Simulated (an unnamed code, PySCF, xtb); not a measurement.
Reaction R1 + R2 → P1, each structure at its B3LYP-D3(BJ)/def2-TZVP stationary point, reached from a drawn start (curvature not checked).
P1, CH6O (SMILES C.O) (charge 0, multiplicity 1):
```json
[
 {"atom": "C", "x (Å)": "-0.7673", "y (Å)": "-0.6225", "z (Å)": "-0.6321"},
 {"atom": "H", "x (Å)": "-0.9912", "y (Å)": "0.3929", "z (Å)": "-0.3076"},
 {"atom": "H", "x (Å)": "0.1957", "y (Å)": "-0.6463", "z (Å)": "-1.1415"},
 {"atom": "H", "x (Å)": "-1.5432", "y (Å)": "-0.9613", "z (Å)": "-1.3165"},
 {"atom": "H", "x (Å)": "-0.7400", "y (Å)": "-1.2878", "z (Å)": "0.2309"},
 {"atom": "O", "x (Å)": "1.4053", "y (Å)": "1.2308", "z (Å)": "1.3757"},
 {"atom": "H", "x (Å)": "0.8688", "y (Å)": "0.4324", "z (Å)": "1.3349"},
 {"atom": "H", "x (Å)": "1.5720", "y (Å)": "1.4618", "z (Å)": "0.4562"}
]
```
R1, CH4 (SMILES C) (charge 0, multiplicity 1):
```xyz
5

C      0.00000     0.00000     0.00000
H      0.62886     0.62886     0.62886
H      0.62886    -0.62886    -0.62886
H     -0.62886     0.62886    -0.62886
H     -0.62886    -0.62886     0.62886
```
R2, H2O (SMILES O) (charge 0, multiplicity 1):
```csv
atom,x (Å),y (Å),z (Å)
O,0.0000,0.0000,0.3896
H,0.0000,0.7650,-0.1949
H,0.0000,-0.7650,-0.1949
```

```csv
level,reaction energy (kcal/mol),"minus CCSD(T)/CBS(aug-cc-pVTZ, aug-cc-pVQZ)"
GFN1-xTB,-0.66,0.12
GFN2-xTB,-0.86,-0.09
HF/aug-cc-pVTZ,0.35,1.12
HF/aug-cc-pVQZ,0.36,1.14
SVWN5/def2-TZVPPD,-1.80,-1.03
PBE/def2-TZVPPD,-0.45,0.32
PBE-D3(BJ)/def2-TZVPPD,-1.02,-0.25
PBE-D4/def2-TZVPPD,-0.89,-0.12
BLYP-D3(BJ)/def2-TZVPPD,-0.62,0.16
revPBE/def2-TZVPPD,0.44,1.21
revPBE-D3(BJ)/def2-TZVPPD,-0.79,-0.01
revPBE-D4/def2-TZVPPD,-0.48,0.29
r2SCAN/def2-TZVPPD,-0.79,-0.01
r2SCAN-D3(BJ)/def2-TZVPPD,-0.99,-0.22
r2SCAN-D4/def2-TZVPPD,-0.95,-0.17
B3LYP/def2-TZVPPD,0.10,0.88
B3LYP-D3(BJ)/def2-TZVPPD,-0.76,0.01
PBE0/def2-TZVPPD,-0.38,0.39
PBE0-D3(BJ)/def2-TZVPPD,-0.89,-0.12
BHLYP/def2-TZVPPD,-0.18,0.60
BHLYP-D3(BJ)/def2-TZVPPD,-0.82,-0.04
BHLYP-D4/def2-TZVPPD,-0.65,0.12
M06-2X/def2-TZVPPD,-0.85,-0.07
CAM-B3LYP-D3(BJ)/def2-TZVPPD,-0.78,-0.01
CAM-B3LYP-D4/def2-TZVPPD,-0.73,0.04
wB97X-V/def2-TZVPPD,-0.76,0.02
wB97M-V/def2-TZVPPD,-0.70,0.07
B2PLYP/def2-TZVPPD,-0.25,0.53
B2PLYP-D3(BJ)/def2-TZVPPD,-0.65,0.13
MP2/aug-cc-pVTZ,-0.79,-0.01
MP2/aug-cc-pVQZ,-0.73,0.05
SCS-MP2/aug-cc-pVDZ,-0.80,-0.02
SCS-MP2/aug-cc-pVQZ,-0.50,0.27
CCSD/aug-cc-pVDZ,-0.91,-0.14
CCSD/aug-cc-pVTZ,-0.71,0.07
CCSD/aug-cc-pVQZ,-0.64,0.14
CCSD(T)/aug-cc-pVDZ,-1.09,-0.32
CCSD(T)/aug-cc-pVTZ,-0.88,-0.11
CCSD(T)/aug-cc-pVQZ,-0.82,-0.04
"CCSD(T)/CBS(aug-cc-pVTZ, aug-cc-pVQZ)",-0.77,0.00
```

 The comparison column counts from a level with limits of its own.

P less R. No zero-point or thermal terms. One arrangement of each flexible species, with no search for the lowest. No counterpoise correction.

Cores are frozen in the correlated methods. CBS: X⁻³ extrapolation of the correlation energy, Hartree–Fock from the larger set.

Run with the unnamed code with Gaussian orbitals; PySCF for M06-2X and the D3/D4 terms; xtb for the GFN methods. Each number belongs to the level named beside it.
